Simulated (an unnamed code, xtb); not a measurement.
## Relative energy of two isomers of C5H8OS

We compare X, `C[C@@H]1CCC(=S)O1`, a singlet, with Y, `O=C[C@@H]1CCCS1`, a singlet. Both are isolated molecules in the gas phase, relaxed with B3LYP/def2-SVP, each in the lowest conformer that the search found.

X (Å):

```xyz
15

C     0.1848   -0.9531    0.3995
C     0.4175    0.5260    0.1705
C     1.4885    1.1996    1.0372
C     0.9557    2.6307    1.1528
C    -0.5495    2.4532    1.0318
O    -0.8018    1.2527    0.4913
S    -1.7176    3.5108    1.4511
H     1.0895   -1.5219    0.1324
H    -0.6480   -1.3186   -0.2193
H    -0.0542   -1.1506    1.4561
H     0.6188    0.7141   -0.9005
H     2.4911    1.1296    0.5908
H     1.5228    0.7181    2.0286
H     1.2934    3.2626    0.3120
H     1.2200    3.1573    2.0789
```

Y (Å):

```yaml
atoms:
  - { symbol: C, position_ang: [1.7032, 1.8493, -2.7326] }
  - { symbol: C, position_ang: [1.7687, 0.8543, -1.5860] }
  - { symbol: C, position_ang: [0.7778, -0.3044, -1.7063] }
  - { symbol: C, position_ang: [-0.5834, 0.2201, -1.2337] }
  - { symbol: C, position_ang: [-0.3543, 0.9699, 0.0828] }
  - { symbol: O, position_ang: [0.9610, 1.7594, -3.6788] }
  - { symbol: S, position_ang: [1.2978, 1.7967, -0.0460] }
  - { symbol: H, position_ang: [2.4041, 2.7173, -2.6247] }
  - { symbol: H, position_ang: [2.8128, 0.5210, -1.4651] }
  - { symbol: H, position_ang: [0.7344, -0.6618, -2.7467] }
  - { symbol: H, position_ang: [1.1117, -1.1390, -1.0687] }
  - { symbol: H, position_ang: [-1.3134, -0.5947, -1.0987] }
  - { symbol: H, position_ang: [-0.9887, 0.9059, -1.9931] }
  - { symbol: H, position_ang: [-1.1213, 1.7334, 0.2771] }
  - { symbol: H, position_ang: [-0.3234, 0.2830, 0.9428] }
```

Runs give these differences E(Y) − E(X): GFN2-xTB +14.58 kcal/mol; HF/STO-3G +3.63 kcal/mol (at GFN2-xTB geometries); r2SCAN-D4/def2-SVP +4.46 kcal/mol (at GFN2-xTB geometries).

Problem. Estimate E(Y) − E(X) at the level CCSD(T)/def2-SVP + ΔMP2/def2-TZVPP.

Solution. Not settled: CCSD(T)/def2-SVP + ΔMP2/def2-TZVPP gives E(Y) − E(X) = +1.00 kcal/mol, but this leans on the basis-set step: CCSD(T) alone gives +0.77 kcal/mol.

How the difference moves with the method:

| level | geometry | E(Y) − E(X) (kcal/mol) | departure from the last row (kcal/mol) | job, with rough time for the two |
| --- | --- | --- | --- | --- |
| GFN2-xTB | GFN2-xTB | +14.58 | +13.57 | optimisation |
| HF/STO-3G | GFN2-xTB | +3.63 | +2.63 | single point, 0.32 s |
| r2SCAN-D4/def2-SVP | GFN2-xTB | +4.46 | +3.46 | single point, 3.1 s |
| B3LYP/def2-SVP | B3LYP/def2-SVP | +4.62 | +3.62 | optimisation, 38 s |
| HF/def2-SVP | B3LYP/def2-SVP | +1.73 | +0.72 | part of the CCSD(T) run |
| MP2/def2-SVP | B3LYP/def2-SVP | +0.50 | −0.50 | part of the CCSD(T) run |
| CCSD(T)/def2-SVP | B3LYP/def2-SVP | +0.77 | −0.24 | single point |
| CCSD(T)/def2-SVP + ΔMP2/def2-TZVPP | B3LYP/def2-SVP | +1.00 |  | single point, 58 s |

As drawn, Y has 1 C=O, 2 C–S in place of 1 C=S, 2 C–O.

The largest departure from CCSD(T)/def2-SVP + ΔMP2/def2-TZVPP is that of GFN2-xTB, 13.57 kcal/mol. The last row adds to CCSD(T) the change of the MP2 difference between the two basis sets, here +0.24 kcal/mol.

With thermal terms from frequencies at re-optimised GFN2-xTB minima (ideal gas, soft modes damped towards free rotors, one conformer each, 298.15 K, 1 atm): on the last row, ΔE + ΔZPE = +0.29, ΔH = +0.32, ΔG = +0.25 kcal/mol.

The correlated steps freeze 11 core orbitals. Codes used: unnamed code, xtb 6.7.1; the last row on 4 threads of Arm Neoverse V2 on a shared host.

Wall time of the runs with 15 atoms in the input: unnamed code (10 runs), 0.16 to 23 s each. They ran on 4 threads of Arm Neoverse V2. Each time covers all that its run computed. The machines were shared, and the unnamed code was a development build.
